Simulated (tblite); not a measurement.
Compound: C4H8Cl2OSi.
SMILES with atom numbers: `[CH2:1]=[CH:2][O:3][Si@@H:4]([Cl:5])[CH2:6][CH2:7][Cl:8]` (hydrogens: H9, H10 on C1; H11 on C2; H12 on Si4; H13, H14 on C6; H15, H16 on C7)

Cartesian coordinates in Å at the GFN2-xTB level; atoms count from 1:
```
atom  x, y, z in Å
C1     3.2529   -0.3319    0.4644
C2     2.4086   -1.0518   -0.2483
O3     1.0764   -0.8454   -0.3509
Si4    0.0504    0.2588    0.2478
Cl5    0.5297    2.1204   -0.3677
C6    -1.6085   -0.2780   -0.5015
C7    -2.6961    0.7328   -0.2172
Cl8   -4.2616    0.1962   -0.8969
H9     4.2985   -0.5723    0.4839
H10    2.9251    0.5154    1.0396
H11    2.7207   -1.9054   -0.8371
H12    0.0454    0.2639    1.7089
H13   -1.9038   -1.2453   -0.0953
H14   -1.5130   -0.4089   -1.5810
H15   -2.4770    1.6982   -0.6714
H16   -2.8554    0.8624    0.8525
```

Computed values, GFN2-xTB/tblite, gas phase, harmonic and unscaled. Against measured fundamentals such values can be off by several per cent, at times by over 20. Modes of hydrogen on silicon can be 10 to 20 % off. One conformer, not necessarily the lowest.

Harmonic wavenumbers (cm⁻¹): 38.3, 55.0, 64.1, 72.3, 96.2, 145.2, 181.4, 221.1, 256.1, 298.4, 484.0, 518.2, 649.8, 669.9, 689.5, 711.9, 738.1, 759.2, 783.6, 845.1, 898.4, 990.9, 994.1, 1076.5, 1103.1, 1185.2, 1214.8, 1245.6, 1282.2, 1286.8, 1381.2, 1450.6, 1470.0, 1700.7, 2262.7, 2975.9, 2990.3, 2992.0, 3002.7, 3046.9, 3127.9, 3169.7.

A = 2526, B = 494.6, C = 428.9 MHz; mass 169.972 u (most abundant isotopes); point group C1, symmetry number 1.

Q: Zero-point energy?

A: ½Σν̃ = 24563 cm⁻¹ = 293.84 kJ/mol.

Q: What is S at 298.15 K and 1 bar for an ideal gas of classical rigid rotors and harmonic oscillators?

A: Translation 172.91, rotation 128.76, vibration 151.74: S = 453.4 J/(mol K).

Q: And Cp and H(298.15 K) − H(0)?

A: Cp = 161.45 J/(mol K), of which vibrations give 128.19 (their classical limit is 42 R = 349.2); H(298.15 K) − H(0) = 31.54 kJ/mol without the zero-point energy, 21.63 from vibrations.

Q: How do the functions run with temperature in this model?

A: 
```json
{"T (K)": "50", "S (J/(mol K))": "266.6", "Cp (J/(mol K))": "68.8", "H − H(0) (kJ/mol)": "2.45", "G − H(0) (kJ/mol)": "-10.88", "ln q(vib)": "1.03"}
{"T (K)": "100", "S (J/(mol K))": "322.2", "Cp (J/(mol K))": "92.3", "H − H(0) (kJ/mol)": "6.53", "G − H(0) (kJ/mol)": "-25.69", "ln q(vib)": "2.99"}
{"T (K)": "373.15", "S (J/(mol K))": "492.4", "Cp (J/(mol K))": "186.9", "H − H(0) (kJ/mol)": "44.62", "G − H(0) (kJ/mol)": "-139.12", "ln q(vib)": "11.66"}
{"T (K)": "500", "S (J/(mol K))": "552.3", "Cp (J/(mol K))": "222.5", "H − H(0) (kJ/mol)": "70.69", "G − H(0) (kJ/mol)": "-205.46", "ln q(vib)": "15.07"}
{"T (K)": "750", "S (J/(mol K))": "652.3", "Cp (J/(mol K))": "270.1", "H − H(0) (kJ/mol)": "132.75", "G − H(0) (kJ/mol)": "-356.48", "ln q(vib)": "21.19"}
{"T (K)": "1000", "S (J/(mol K))": "734.5", "Cp (J/(mol K))": "300.5", "H − H(0) (kJ/mol)": "204.33", "G − H(0) (kJ/mol)": "-530.13", "ln q(vib)": "26.64"}
```

q(vib) and H(0) count from the zero-point level.

Q: Which modes carry the vibrational entropy at 298.15 K?

A: 38.3 cm⁻¹: 22.36; 55.0 cm⁻¹: 19.37; 64.1 cm⁻¹: 18.10; 72.3 cm⁻¹: 17.11; 96.2 cm⁻¹: 14.77; 145.2 cm⁻¹: 11.44 J/(mol K); the other 36 give 48.58 together.

Q: What must be added to the electronic energy to get the Gibbs energy at 298.15 K and 1 bar?

A: ZPE + [H(298.15 K) − H(0)] − T·S = 293.84 + 31.54 − 135.18 = 190.20 kJ/mol.

Q: Blend soft modes into free rotors: weight 1/[1 + (100 cm⁻¹/ν̃)⁴] for the oscillator and the rest for a rotor with moment μB/(μ + B), μ = h/(8π²ν), B = 10⁻⁴⁴ kg m². What vibrational entropy results?

A: 132.66 J/(mol K) in place of 151.74, which changes −T·S at 298.15 K by +5.69 kJ/mol.

Hindered rotation and anharmonicity are outside this model. Other conformers, if any are populated, would add a mixing term that is left out. The structure is chiral; the term R ln 2 for an equal mix with its mirror image is left out.

Run time: the GFN2-xTB harmonic vibrations run behind this (16 atoms in its input) took 0.79 s of wall time on one thread of Arm Neoverse V1. The host was shared with other jobs.
